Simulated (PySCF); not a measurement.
Series diradicals and antiaromatic rings, computed as singlets and as triplets. All species are isolated molecules in the gas phase. One relaxed conformer stands for each flexible species; it need not be the lowest. Strings in code marks are SMILES.

The HOMO–LUMO gap from two functionals at the same geometries (B3LYP-D3(BJ)/def2-TZVP), both in PySCF: PBE-D3(BJ)/def2-TZVP and B3LYP-D3(BJ)/def2-TZVP. B3LYP has the VWN-RPA correlation part, as in Gaussian. 

| species | B3LYP-D3(BJ)/def2-TZVP (eV) |
|---|---|
| multiplicity 1 (`C1=CC=C1` (singlet; the order of the spin states depends on the level)) | 3.60 |
| multiplicity 1 (`[CH2]S[CH2]` (lower singlet)) | 4.01 |
| multiplicity 1 (`B1C=CC=C1` (lower singlet)) | 3.34 |

**Question.** What does PBE-D3(BJ)/def2-TZVP give for each?

**Answer.** 
- multiplicity 1 (`C1=CC=C1` (singlet; the order of the spin states depends on the level)): 1.99
- multiplicity 1 (`[CH2]S[CH2]` (lower singlet)): 2.69
- multiplicity 1 (`B1C=CC=C1` (lower singlet)): 1.80
Over these rows, drawn at random from the members with no instability flagged (it was tested for open shells, ions and some series alone), PBE minus B3LYP-D3(BJ): mean -1.49 eV, from -1.62 eV to -1.31 eV.
